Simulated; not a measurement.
Coulomb parameter of the 6d shell of neutral darmstadtium in the model configuration [Rn] 5f14 6d9 7s1, as a second difference U = [E(n + 0.25) + E(n - 0.25) - 2 E(n)] / (0.25)^2 with all orbitals relaxed. "Bare": the charge of the atom changes with n. "Screened": the 7s shell takes up the change at fixed total charge, which measures U(6d,6d) + U(7s,7s) - 2 U(6d,7s). Calculated with a radial shooting solver on a logarithmic mesh with Libxc functionals: Dirac Kohn-Sham, PBE, spin-unpolarised, spherical densities, finite nucleus; open shells are shared between the two j in proportion to 2j + 1; Fermi nuclear charge, rms radius 6.05 fm (estimated from 0.836 A^(1/3) + 0.57 fm). Estimate both.

Answer. U(bare) = 8.553 eV, U(screened by 7s) = 0.373 eV. The step up makes a negative ion, whose loosely bound charge lowers the bare value.

Timing: 5 timed runs behind this took 0.21 to 0.24 s of wall time each (median 0.21 s), on one thread (processor not recorded).
